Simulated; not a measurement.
Reactions of AlFH$_{4}$SSi, SMILES `F[SiH]([AlH2])S`.

Calculated with an electronic-structure code (gas phase, PBE0-D4/def2-TZVP geometries, no zero-point term in ΔE). CCSD(T)/CBS adds triple-zeta CCSD(T) − MP2 to the extrapolated MP2 energy (def2 sets, frozen cores). This one scheme is used for every species, atoms too. Functionals use def2-TZVPP. B3LYP here is the variant with VWN-RPA as its local correlation; programs differ in this. No spin–orbit coupling; open shells (•) take unrestricted orbitals. Spin–orbit coupling would lower the free atoms: a little for Al, F, S, Si. Each species was taken in one conformer, which may not be the lowest. Close contacts that the SMILES don't draw, and that count in the energies: S···Al 2.53 Å in `F[SiH]([AlH2])S`; Cl···Al 2.51 Å in `F[SiH]([AlH2])[AlH][Cl]`; S···Al 2.51 Å in `CC[SiH]([AlH2])S`.

```
                                                                 reaction  B3LYP-D4 (kcal/mol)  PBE-D4 (kcal/mol)  CCSD/CBS(def2) (kcal/mol)  CCSD(T)/CBS(def2) (kcal/mol)
                      `F[SiH]([AlH2])S` + `BO` → `OB[SiH](F)[AlH2]` + H₂S                 21.7               23.1                       21.3                          22.4
       `F[SiH]([AlH2])S` + `[AlH2][Cl]` → `F[SiH]([AlH2])[AlH][Cl]` + H₂S                 11.7                9.6                       11.7                          11.6
                        `F[SiH]([AlH2])S` + H₂S → `F[SiH](S)S` + `[AlH3]`                -14.5               -9.7                      -15.8                         -14.9
`F[SiH]([AlH2])S` + `O=C=N[SiH2]F` → `F[SiH2][SiH](F)S` + `O=C=[N][AlH2]`                 -9.6               -6.3                       -9.7                          -8.8
                           `F[SiH]([AlH2])S` → Al• + F• + 4 H• + S• + Si•                561.5              566.8                      560.0                         568.5
               `F[SiH]([AlH2])S` + `CNCN` → `NC[NH][AlH2]` + `C[SiH](F)S`                -43.4              -36.9                      -45.4                         -44.4
                     `F[SiH]([AlH2])S` + CH₃SH → `CS[SiH](F)S` + `[AlH3]`                -15.9              -10.9                      -16.7                         -16.1
                               `F[SiH]([AlH2])S` → `[F][AlH2]` + `[SiH]S`                 23.8               29.5                       24.2                          25.3
                     `F[SiH]([AlH2])S` + CH₃OH → `CO[SiH](F)S` + `[AlH3]`                -26.9              -18.2                      -28.4                         -26.9
                      `F[SiH]([AlH2])S` + `CC` → `CC[SiH]([AlH2])S` + H–F                 32.2               29.0                       30.9                          29.9
```

Largest T1 diagnostic: 0.018, for Al•.

Wall-clock times of runs on species here (2 to 14 atoms): PBE-D4/def2-TZVPP single point (23 runs), 0.2 to 4.7 s each on 2 to 4 threads; PBE0-D4/def2-TZVPP single point (23 runs), 0.15 to 6.5 s each on 2 to 4 threads; B3LYP-D4/def2-TZVPP single point (23 runs), 0.25 to 11 s each on 2 to 4 threads; PBE0-D4/def2-TZVP relaxation (23 runs), 0.6 to 60 s each on 2 to 4 threads; CCSD(T)/def2-TZVPP single point (23 runs), 0.25 s to 19 min each on 2 to 4 threads, plus one NVIDIA H100 GPU for one of the runs; PBE0-D4/def2-TZVP vibrational analysis (22 runs), 1.2 s to 3.2 min each on 2 to 4 threads. They ran on various AMD EPYC, Arm Neoverse and Intel Xeon processors (where recorded). Some hosts and some GPUs were shared with other jobs. The program was a development build.
